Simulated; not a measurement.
Results of a calculation; reference values are marked as such.
How relativity changes the ionisation of the radium ion Ra47+ ([Kr] 4d5) to Ra48+ ([Kr] 4d4). Spin-unpolarised spherical Kohn-Sham, PBE, point nucleus unless stated (finite: rms radius 5.7211 fm), a radial shooting solver on a logarithmic mesh with Libxc functionals. A level marked "c x" has the speed of light scaled by that factor and shares open shells by 2j + 1; other Dirac levels either fill j = l - 1/2 first or share by 2j + 1.

level,E(Ra47+) (hartree),E(Ra48+) (hartree),IE (eV),HOMO,<r> HOMO (bohr)
non-rel.,-21584.0795,-21490.0629,2558.3,4d,0.3336
scalar-rel.,-23457.1548,-23362.7410,2569.1,4d,0.3302
"scalar-rel., finite nucleus",-23445.7912,-23351.3753,2569.2,4d,0.3302
"Dirac, 2j+1 shares",-23532.9681,-23438.5926,2568.1,4d5/2,0.3328
"Dirac, low j first",-23536.4332,-23442.8116,2547.6,4d5/2,0.3330
"Dirac, 2j+1 shares, finite nucleus",-23521.4138,-23427.0360,2568.2,4d5/2,0.3328
"Dirac, c x 0.85",-24628.0600,-24533.6268,2569.7,4d5/2,0.3329
"Dirac, c x 2",-21991.3553,-21897.2297,2561.3,4d5/2,0.3333
"Dirac, c x 100",-21584.2346,-21490.2180,2558.3,4d5/2,0.3336

NIST Atomic Spectra Database: 2544 eV (theoretical). The relativistic part of the total energy of Ra47+ is -1937 hartree (Dirac, 2j+1 shares, finite nucleus), 9 % of the non-relativistic value. Spin polarisation and multiplet splitting of open shells are left out at every level.

Beside tabulated values, note that relativity, absent from the non-relativistic runs, is large for the heavy elements, and spin-unpolarised runs miss the spin-polarisation part of the exchange energy of open shells, and scalar-relativistic runs lack spin-orbit coupling.

Run times: 18 timed runs behind this took 0.07 to 0.11 s of wall time each (median 0.1 s), on one thread (processor not recorded).
